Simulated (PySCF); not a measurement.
Atom-mapped SMILES (the numbers label the heavy atoms): `[CH3:1][CH2:2][Zn:3][CH2:4][CH3:5]` (H(Xn): hydrogen on atom n).

PySCF 2.14 calculation with J: B3LYP/pcJ-1 (pcSseg-1 on Zn) (without the spin–dipole term), shielding tensors at KT2/pcSseg-2 (GIAO) and coordinates at the PBE0-D3(BJ)/def2-SVP level; rapidly exchanging positions averaged, no solvent, single conformer, non-relativistic Hamiltonian.

Predict the 2D correlation tables (HSQC, COSY, HMBC).

Answers



HSQC (one-bond C–H):
```
                δH            δC  1J(C,H) (Hz)
1.23 (H(C1)/H(C5))  12.1 (C1/C5)           131
0.60 (H(C2)/H(C4))  10.9 (C2/C4)           128
```

COSY cross peaks (|J| ≥ 2 Hz):
```
                δH                  δH  abs. J (Hz)  bonds
1.23 (H(C1)/H(C5))  0.60 (H(C2)/H(C4))          9.6      3
```

HMBC (two and three bonds, |J| ≥ 2.5 Hz):
```
                δH   δC [abs. J in Hz]
1.23 (H(C1)/H(C5))  10.9 (C2/C4) [2.8]
0.60 (H(C2)/H(C4))  12.1 (C1/C5) [4.3]
```

Referencing at the same level of theory: TMS for 1H and 13C.

Unscaled 3J(H,H) at this level run about 10 % above measured values. Shifts are as computed. Against solution values, carbons near 30 ppm lie about +3 ppm off and those near 130 ppm about -1 ppm. Of 1211 compounds with measured shifts, 218 miss one by over three times the rms of a fit or turn the order of signals round; such compounds aren't used in these exercises.

Timing: of two timed runs behind this (inputs of 15 atoms), the shorter took 52 s of wall time and the longer 74 s, on one thread of Arm Neoverse V1. Among them: KT2/pcSseg-2 NMR shielding, 74 s. The hosts were shared with other jobs, which can slow a run.
